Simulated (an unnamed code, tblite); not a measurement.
Complexes of Hf with 0 d electrons: vertical triplet (eV) at several levels, gas phase, relaxed structures; the unnamed code, xTB through tblite. Core potentials for Hf in the def2 sets, no spin–orbit coupling. xTB has no spin-polarisation term. Names give formal oxidation states. A dash marks a value that wasn't run or was left out as unsound. The structures are stationary points that may keep the symmetry of their start. Remarks come from the PBE and PBE0 runs and from stability tests at other levels; not every state was tested. HOMO above LUMO (over both spins in singlets and doublets, within one spin in higher multiplets; at PBE or PBE0), or a gap under 0.15 eV within one spin, warns that the state may not be the lowest or that an electron is smeared out.

| species | state | geometry | GFN1-xTB | GFN2-xTB | PBE-D4/def2-TZVP | r2SCAN-D4/def2-TZVP | PBE0-D4/def2-TZVP | remarks |
| --- | --- | --- | --- | --- | --- | --- | --- | --- |
| HfCp2Ph2 (C22H20Hf) | singlet | r2SCAN-D4/def2-SVP | 2.39 | 1.93 | 3.29 | 3.44 | 3.73 | restricted SCF unstable in HF, gap within one spin near zero at PBE or PBE0 (triplet) |
| (Me)3Hf-S-SiH3 (C3H12HfSSi) | singlet | B3LYP-D4/def2-SVP | 2.90 | 2.23 | – | – | 4.47 | gap within one spin near zero at PBE or PBE0 (triplet), HOMO above LUMO (triplet) |
| Hf(C5H4SeMe)Cl3 (C6H7Cl3HfSe) | singlet | r2SCAN-D4/def2-SVP | 2.55 | 2.00 | 3.46 | 3.57 | 3.71 | – |
| HfCp(NMe2)3 (C11H23HfN3) | singlet | PBE-D4/def2-SVP | 2.44 | 2.12 | 3.54 | 3.72 | 4.00 | – |
| HfCp2(NCS)2 (C12H10HfN2S2) | singlet | PBE-D4/def2-SVP | 2.21 | 2.43 | 2.80 | 2.98 | 3.28 | gap within one spin near zero at PBE or PBE0 (triplet) |
| HfCp(SMe)3 (C8H14HfS3) | singlet | r2SCAN-D4/def2-SVP | 2.66 | 1.81 | 3.26 | 3.42 | 3.60 | gap within one spin near zero at PBE or PBE0 (triplet) |

(1) Estimate the rows for HfCp2MeH (C11H14Hf) (singlet, PBE-D4/def2-SVP geometry); cis-HfBr2(OAc)2 (C4H6Br2HfO4) (singlet, PBE-D4/def2-SVP geometry).

(1) 
```csv
species,state,geometry,GFN1-xTB,GFN2-xTB,PBE-D4/def2-TZVP,r2SCAN-D4/def2-TZVP,PBE0-D4/def2-TZVP,remarks
HfCp2MeH (C11H14Hf),singlet,PBE-D4/def2-SVP,2.54,2.26,3.58,3.78,3.89,gap within one spin near zero at PBE or PBE0 (triplet)
cis-HfBr2(OAc)2 (C4H6Br2HfO4),singlet,PBE-D4/def2-SVP,3.41,3.71,4.42,4.74,4.92,–
```

Over the 7 species that have every level, the mean is 2.60 at GFN1-xTB, 2.32 at GFN2-xTB, 3.48 at PBE-D4/def2-TZVP, 3.66 at r2SCAN-D4/def2-TZVP, 3.87 at PBE0-D4/def2-TZVP.

Run times on AMD EPYC 7R13 or Arm Neoverse V2, for example: PBE0-D4/def2-TZVP single point in the unnamed code (28 runs, 17 to 43 atoms), 3.9 to 73 s each on 2 to 4 threads, plus one NVIDIA H100 GPU for 25 of the runs; PBE-D4/def2-SVP relaxation in the unnamed code (4 runs, 17 to 38 atoms), 14 to 52 s each on one NVIDIA H100 GPU, with 2 threads; r2SCAN-D4/def2-SVP relaxation in the unnamed code (3 runs, 18 to 43 atoms), 33 s to 3.1 min each on one NVIDIA H100 GPU, with 2 threads. The hosts and some GPUs were shared, and the unnamed code was a development build.
